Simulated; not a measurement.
Bk+, configuration [Rn] 5f9 7s1. Method: scalar-relativistic Kohn-Sham, PBE, spin-polarised, spherical densities, finite nucleus; open shells are filled with parallel spins first (spin-orbit coupling, left out, can overturn this in heavy ions); Fermi nuclear charge, rms radius 5.82 fm (estimated from 0.836 A^(1/3) + 0.57 fm); computed with a radial shooting solver on a logarithmic mesh with Libxc functionals.

Unscreened Slater integrals over Kohn-Sham orbitals (cm^-1). They are taken over the spin-up orbitals.

F0(7s,7s): 55191
F0(7s,5f): 69648
G3(7s,5f): 4239.3
F0(7s,6p): 67593
G1(7s,6p): 7025.1
F0(7s,6s): 69216
G0(7s,6s): 2626.0
F0(5f,5f): 164940
F2(5f,5f): 80473
F4(5f,5f): 52102
F6(5f,5f): 38101
F0(5f,6p): 132530
F2(5f,6p): 58464
G2(5f,6p): 39528
G4(5f,6p): 28817
F0(5f,6s): 154310
G3(5f,6s): 48722
F0(6p,6p): 118110
F2(6p,6p): 64287
F0(6p,6s): 130180
G1(6p,6s): 79464
F0(6s,6s): 148740

Derived for the open shells (J is the average intra-shell exchange parameter used in DFT+U). 5f: F4/F2 = 0.647, F6/F2 = 0.473, J = (286 F2 + 195 F4 + 250 F6)/6435 = 6636 cm^-1.

Time and hardware: the run behind this took 0.39 s (wall time) on one thread (processor not recorded).
